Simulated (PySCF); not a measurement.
The aim was a calculation of C2H6Se, charge -1, doublet, at the geometry of the source list (a state made from the parent by changing its charge; the spin is typed, not shown lowest) (in this run its highest filled SCF level lies above zero, so its values depend strongly on the basis, on diffuse functions most of all) with SCAN/6-31G run with PySCF.

The PySCF input:
```python
from pyscf import gto, scf, dft

mol = gto.Mole()
mol.atom = '''
    C     1.455800   -0.052900    0.033900
    Se    0.050900    0.470700   -1.214200
    C    -1.456800    0.057000   -0.046900
    H     1.402100   -1.125500    0.210300
    H     2.411400    0.204500   -0.418700
    H     1.327300    0.495600    0.965300
    H    -1.379900   -0.977700    0.277400
    H    -2.368000    0.203200   -0.617200
    H    -1.443000    0.725100    0.810100
'''
mol.basis = '6-31g'
mol.charge = -1
mol.spin = 1
mol.verbose = 4
mol.build()

mf = dft.UKS(mol)
mf.xc = 'scan'
mf.max_cycles = 200
mf.conv_tol = 1e-2
mf.kernel()
mf.analyze()
```

What the program printed (banner, timings and long lists left out):

```
PySCF version 2.14.0

[INPUT] verbose = 4
[INPUT] num. atoms = 9
[INPUT] num. electrons = 53
[INPUT] charge = -1
[INPUT] spin (= nelec alpha-beta = 2S) = 1
[INPUT] symmetry False subgroup None
[INPUT] Mole.unit = angstrom
[INPUT] Symbol           X                Y                Z      unit          X                Y                Z       unit  Magmom
[...]
nuclear repulsion = 186.474584484957
number of shells = 33
number of NR pGTOs = 158
number of NR cGTOs = 57
basis = 6-31g
ecp = {}

******** <class 'pyscf.dft.uks.UKS'> ********
method = UKS
initial guess = minao
damping factor = 0
level_shift factor = 0
DIIS = <class 'pyscf.scf.diis.CDIIS'>
diis_start_cycle = 1
diis_space = 8
diis_damp = 0
SCF conv_tol = 0.01
SCF conv_tol_grad = None
SCF max_cycles = 50
direct_scf = True
direct_scf_tol = 1e-13
number electrons alpha = 27  beta = 26
XC library pyscf.dft.libxc version 7.1.2
    S. Lehtola, C. Steigemann, M. J. T. Oliveira, and M. A. L. Marques,  SoftwareX 7, 1–5 (2018)
XC functionals = scan
    J. Sun, A. Ruzsinszky, and J. P. Perdew,  Phys. Rev. Lett. 115, 036402 (2015)
    J. Sun, A. Ruzsinszky, and J. P. Perdew,  Phys. Rev. Lett. 115, 036402 (2015)
radial grids:
    Treutler-Ahlrichs [JCP 102, 346 (1995); DOI:10.1063/1.469408] (M4) radial grids

becke partition: Becke, JCP 88, 2547 (1988); DOI:10.1063/1.454033
pruning grids: <function nwchem_prune>
grids dens level: 3
symmetrized grids: False
atomic radii adjust function: <function treutler_atomic_radii_adjust>
small_rho_cutoff = 0
<class 'pyscf.dft.uks.UKS'> does not have attributes  max_cycles
Set gradient conv threshold to 0.1
tot grids = 107512
init E= -2480.18036430266

cycle= 1 E= -2480.91072451671  delta_E= -0.73  |g|= 0.42  |ddm|= 3.02
cycle= 2 E= -2480.85303625235  delta_E= 0.0577  |g|= 0.562  |ddm|= 3.53
cycle= 3 E= -2481.02564011424  delta_E= -0.173  |g|= 0.0289  |ddm|= 1.88
cycle= 4 E= -2481.02599773019  delta_E= -0.000358  |g|= 0.024  |ddm|= 0.166
Extra cycle  E= -2481.02561680642  delta_E= 0.000381  |g|= 0.0364  |ddm|= 0.136
converged SCF energy = -2481.02561680642  <S^2> = 0.75199853  2S+1 = 2.0019975
**** SCF Summaries ****
Total Energy =                       -2481.025616806424750
Nuclear Repulsion Energy =             186.474584484957319
One-electron Energy =                -3833.646707125510147
Two-electron Energy =                 1166.146505834127993
Two-electron Coulomb Energy =         1266.883076004074155
DFT Exchange-Correlation Energy =     -100.736570169946106
[...]
spin_pop of  1 Se 5px       0.10473
spin_pop of  1 Se 5py       0.00068
spin_pop of  1 Se 5pz       0.00002
spin_pop of  1 Se 3dxy      0.00006
spin_pop of  1 Se 3dyz      0.00000
spin_pop of  1 Se 3dz^2    -0.00000
spin_pop of  1 Se 3dxz      0.00037
spin_pop of  1 Se 3dx2-y2   -0.00000
spin_pop of  1 Se 4dxy      0.00019
spin_pop of  1 Se 4dyz     -0.00000
spin_pop of  1 Se 4dz^2     0.00000
spin_pop of  1 Se 4dxz      0.00129
spin_pop of  1 Se 4dx2-y2   -0.00001
spin_pop of  2 C 1s       -0.00000
spin_pop of  2 C 2s        0.08892
spin_pop of  2 C 3s        0.00567
spin_pop of  2 C 2px       0.04771
spin_pop of  2 C 2py       0.00581
spin_pop of  2 C 2pz       0.03368
spin_pop of  2 C 3px       0.00633
spin_pop of  2 C 3py       0.00030
spin_pop of  2 C 3pz       0.00226
spin_pop of  3 H 1s        0.00813
spin_pop of  3 H 2s        0.00259
spin_pop of  4 H 1s       -0.00554
spin_pop of  4 H 2s        0.00565
spin_pop of  5 H 1s        0.01424
spin_pop of  5 H 2s        0.00362
spin_pop of  6 H 1s        0.01373
spin_pop of  6 H 2s        0.00360
spin_pop of  7 H 1s       -0.00531
spin_pop of  7 H 2s        0.00572
spin_pop of  8 H 1s        0.00812
spin_pop of  8 H 2s        0.00261
 ** Mulliken Spin Density (per atom)  **
spin density of  0 C =      0.18782
spin density of  1 Se =      0.56431
spin density of  2 C =      0.19069
spin density of  3 H =      0.01072
spin density of  4 H =      0.00011
spin density of  5 H =      0.01787
spin density of  6 H =      0.01733
spin density of  7 H =      0.00041
spin density of  8 H =      0.01074
 ** Mulliken pop alpha/beta on meta-lowdin orthogonal AOs **
 ** Mulliken pop       alpha | beta **
In total            27.00000 | 26.00000
 ** Mulliken atomic charges   ( Nelec_alpha | Nelec_beta ) **
charge of  0C =     -0.55443  (     3.37113      3.18331 )
charge of  1Se =     -0.34598  (    17.45515     16.89083 )
charge of  2C =     -0.56939  (     3.38004      3.18935 )
charge of  3H =      0.06862  (     0.47105      0.46033 )
charge of  4H =      0.09877  (     0.45067      0.45056 )
charge of  5H =      0.06404  (     0.47691      0.45905 )
charge of  6H =      0.06663  (     0.47535      0.45802 )
charge of  7H =      0.10084  (     0.44979      0.44938 )
charge of  8H =      0.07091  (     0.46991      0.45918 )

WARN: System has nonzero charge -1; the dipole moment is origin-dependent.
Location of origin: [0. 0. 0.]

Dipole moment(X, Y, Z, Debye): -0.18764, -2.13815,  5.51376
```

Task: Why isn't this the intended calculation, and what should change?

Result: mf.max_cycles is no attribute (max_cycle is), and conv_tol is loose. The run ends without an error, but with the wrong result: -2481.02562 Eh against -2481.02634 Eh for the correct input (0.454 kcal/mol). Mend: drop both lines.
```diff
 mf.xc = 'scan'
-mf.max_cycles = 200
-mf.conv_tol = 1e-2
 mf.kernel()
```
